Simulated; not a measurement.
Values are calculated unless marked as measured or tabulated.
Lr XXVI, 78 electrons, occupied as [Xe] 4f14 5d10. Level of theory: scalar-relativistic Kohn-Sham, LDA (Slater exchange, Perdew-Wang correlation), spin-polarised, spherical densities, finite nucleus; Fermi nuclear charge, rms radius 5.95 fm (estimated from 0.836 A^(1/3) + 0.57 fm) (a radial shooting solver on a logarithmic mesh with Libxc functionals).

Unscreened Slater integrals over Kohn-Sham orbitals (eV). They are taken over the spin-up orbitals. Empty in this configuration: 6s.

\begin{tabular}{lr}
integral & value \\ \hline
F0(5d,5d) & 38.108 \\
F2(5d,5d) & 20.234 \\
F4(5d,5d) & 13.983 \\
F0(5d,5p) & 39.783 \\
F2(5d,5p) & 21.026 \\
G1(5d,5p) & 26.477 \\
G3(5d,5p) & 16.865 \\
F0(5d,5s) & 41.537 \\
G2(5d,5s) & 18.719 \\
F0(5d,4f) & 47.662 \\
F2(5d,4f) & 14.129 \\
F4(5d,4f) & 7.1070 \\
G1(5d,4f) & 3.9612 \\
G3(5d,4f) & 4.2801 \\
G5(5d,4f) & 3.6331 \\
F0(5d,6s) & 29.956 \\
G2(5d,6s) & 5.2337 \\
F0(5p,5p) & 41.803 \\
F2(5p,5p) & 22.497 \\
F0(5p,5s) & 43.963 \\
G1(5p,5s) & 28.548 \\
F0(5p,4f) & 51.263 \\
F2(5p,4f) & 16.550 \\
G2(5p,4f) & 4.8929 \\
G4(5p,4f) & 4.6170 \\
F0(5p,6s) & 30.629 \\
G1(5p,6s) & 3.4139 \\
F0(5s,5s) & 46.700 \\
F0(5s,4f) & 56.043 \\
G3(5s,4f) & 6.4975 \\
F0(5s,6s) & 31.360 \\
G0(5s,6s) & 2.1199 \\
F0(4f,4f) & 86.014 \\
F2(4f,4f) & 45.059 \\
F4(4f,4f) & 29.272 \\
F6(4f,4f) & 21.372 \\
F0(4f,6s) & 34.275 \\
G3(4f,6s) & 1.6624 \\
F0(6s,6s) & 26.289 \\
\end{tabular}

The run behind this took 11 s (wall time) on one thread (processor not recorded).
